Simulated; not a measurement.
Counterpoise correction, worked out

The pair of K⁺ (SMILES [K+], atom 1) and C₂H₇N (SMILES CNC, atoms 2–11), both closed shells, in one local arrangement (a lower one may exist), relaxed at PBE0-D4/def2-TZVP:

| atom | x (Å) | y (Å) | z (Å) |
| --- | --- | --- | --- |
| K1 | -1.1175 | 0.1288 | -3.1051 |
| C2 | -0.1326 | 1.1726 | 0.3384 |
| N3 | 0.2326 | -0.0560 | 0.9781 |
| C4 | 0.1755 | -1.2082 | 0.1289 |
| H5 | 0.0118 | 2.0171 | 1.0124 |
| H6 | -1.2011 | 1.1564 | 0.0834 |
| H7 | 0.4528 | 1.3908 | -0.5829 |
| H8 | 1.1265 | 0.0188 | 1.4423 |
| H9 | -0.8678 | -1.4189 | -0.1433 |
| H10 | 0.5435 | -2.0916 | 0.6508 |
| H11 | 0.7764 | -1.1098 | -0.8030 |

Program: an electronic-structure code. Basis: def2-TZVPPD. Cores are frozen in the correlated methods. The outer core shell of Li, Na, Mg and K is correlated. The def2 sets are not built for correlating such inner shells, so the correlated values are less sure here.

CCSD(T) total energies in eV:

| system | geometry | basis functions | energy |
| --- | --- | --- | --- |
| pair | pair | all | -19976.18416 |
| K⁺ | as in the pair | all (partner as ghosts) | -16304.27689 |
| C₂H₇N | as in the pair | all (partner as ghosts) | -3671.69242 |
| K⁺ | as in the pair | its own | -16304.24723 |
| C₂H₇N | as in the pair | its own | -3671.68921 |
| K⁺ | free (PBE0-D4 minimum) | its own | -16304.24723 |
| C₂H₇N | free (PBE0-D4 minimum) | its own | -3671.72449 |

(1) Work out the interaction energy with and without the counterpoise correction, the superposition error, and the binding energy from the relaxed fragments.

T1 diagnostic: at most 0.009.

## Answers

(1) Without correction: -19976.18416 − (-16304.24723) − (-3671.68921) = -0.24772 eV.
With correction (each fragment in the whole basis): -19976.18416 − (-16304.27689) − (-3671.69242) = -0.21485 eV = -4.95 kcal/mol.
The superposition error is the difference, 0.03287 eV, 13 % of the uncorrected value: each fragment borrows its partner's functions.
Deformation from the free shapes: 0.00000 eV for K⁺ and 0.03528 eV for C₂H₇N.
Binding energy from relaxed fragments: -0.21485 + 0.00000 + 0.03528 = -0.17957 eV = -4.14 kcal/mol (electronic, without zero-point energy; negative means bound). For comparison, the corrected interaction energy by CCSD(T) at an estimated basis limit (MP2 extrapolated from triple and quadruple zeta, plus CCSD(T) − MP2 in triple zeta) is -0.226 eV; triple zeta with the correction binds less.

For scale, one of the runs: CCSD(T)/def2-TZVPPD, 266 basis functions, launched by `dft run in.yaml --threads 4 --pin off --events-out ev --progress --plain --max-ram 9574MiB`. The run took 3 min on 4 CPU threads of an Arm Neoverse V1 (shared host), with 6.9 GiB of host memory at its peak.
